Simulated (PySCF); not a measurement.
Settings: PySCF, density fitting, no solvent, no relativity; the PBE0-D3(BJ)/def2-SVP geometry of a molecule is the same in every run. Starting from CAM-B3LYP/def2-SVPD, one thing was changed at a time: the functional to HF, the functional to PBE0, the functional to PBE.

Changes against CAM-B3LYP/def2-SVPD in 4 molecules:

```
       molecule  changed to  HOMO energy (eV)  lowest triplet excitation energy (Tamm–Dancoff) (eV)  lowest singlet excitation energy (eV)  mean static polarisability (au)
          BOCCC          HF             -2.23                                                 +0.66                                  +0.96                             -4.1
          BOCCC        PBE0             +1.47                                                 -0.10                                  -0.04                             +0.3
          BOCCC         PBE             +2.95                                                 -0.43                                  -0.45                             +3.0
CC1=C[SiH2]C=C1          HF             -0.79                                                 -0.49                                  +0.17                             -3.3
CC1=C[SiH2]C=C1        PBE0             +1.23                                                 -0.06                                  -0.11                             +0.8
CC1=C[SiH2]C=C1         PBE             +2.23                                                 -0.01                                  -0.33                             +3.8
  C=CC#CC[SiH3]          HF             -0.96                                                 -0.43                                  +0.23                             -4.4
  C=CC#CC[SiH3]        PBE0             +1.22                                                 -0.08                                  -0.18                             +1.6
  C=CC#CC[SiH3]         PBE             +2.22                                                 -0.08                                  -0.60                             +5.7
        CB(C)CO          HF             -2.28                                                 +0.81                                  +1.04                             -4.4
        CB(C)CO        PBE0             +1.50                                                 -0.21                                  -0.16                             +0.5
        CB(C)CO         PBE             +3.14                                                 -0.91                                  -1.16                             +3.7
```

For `C#C[SiH]1CCC1` the CAM-B3LYP/def2-SVPD run gave HOMO energy -9.08 eV, lowest triplet excitation energy (Tamm–Dancoff) 4.82 eV, lowest singlet excitation energy 5.77 eV, mean static polarisability 82.2 au. The changed runs lost their labels:

```
run  HOMO energy (eV)  lowest triplet excitation energy (Tamm–Dancoff) (eV)  lowest singlet excitation energy (eV)  mean static polarisability (au)
  A             -6.54                                                  4.72                                   5.35                             86.3
  B             -7.74                                                  4.72                                   5.72                             83.2
  C            -10.55                                                  4.14                                   5.39                             78.3
```

Task: Which run belongs to which change?

Result: A: PBE; B: PBE0; C: HF.

```json
{"run": "A", "change of HOMO energy (eV), here / mean of the others": "+2.54 / +2.64", "change of lowest triplet excitation energy (Tamm–Dancoff) (eV), here / mean of the others": "-0.10 / -0.36", "change of lowest singlet excitation energy (eV), here / mean of the others": "-0.42 / -0.63", "change of mean static polarisability (au), here / mean of the others": "+4.1 / +4.1", "next best match": "PBE0"}
{"run": "B", "change of HOMO energy (eV), here / mean of the others": "+1.34 / +1.36", "change of lowest triplet excitation energy (Tamm–Dancoff) (eV), here / mean of the others": "-0.10 / -0.11", "change of lowest singlet excitation energy (eV), here / mean of the others": "-0.05 / -0.12", "change of mean static polarisability (au), here / mean of the others": "+1.0 / +0.8", "next best match": "PBE"}
{"run": "C", "change of HOMO energy (eV), here / mean of the others": "-1.47 / -1.57", "change of lowest triplet excitation energy (Tamm–Dancoff) (eV), here / mean of the others": "-0.68 / +0.14", "change of lowest singlet excitation energy (eV), here / mean of the others": "-0.38 / +0.60", "change of mean static polarisability (au), here / mean of the others": "-3.9 / -4.0", "next best match": "PBE0"}
```

Each run is given to the change whose mean effect on the other molecules lies nearest, every quantity measured in units of its scatter between molecules.

Task: Would one quantity have been enough? Give each run to the change with the nearest mean effect on that quantity alone.

Result: HOMO energy: 3 of 3 runs rightly; mean static polarisability: 3 of 3 runs rightly; lowest singlet excitation energy: 2 of 3 runs rightly; lowest triplet excitation energy (Tamm–Dancoff): 1 of 3 runs rightly.

Only sets that this rule tells apart clearly are shown.

Wall-clock times with 14 atoms in the input: TDDFT HF/def2-SVPD (5 runs), 12 to 29 s each; TDDFT PBE0/def2-SVPD (5 runs), 57 s to 2 min each; TDDFT PBE/def2-SVPD (5 runs), 69 s to 2.6 min each; TDDFT CAM-B3LYP/def2-SVPD (5 runs), 67 s to 2.3 min each. They ran on one thread of various Arm Neoverse processors. The times give a sense of scale, and aren't a controlled comparison. The hosts were shared, so the times are rough.
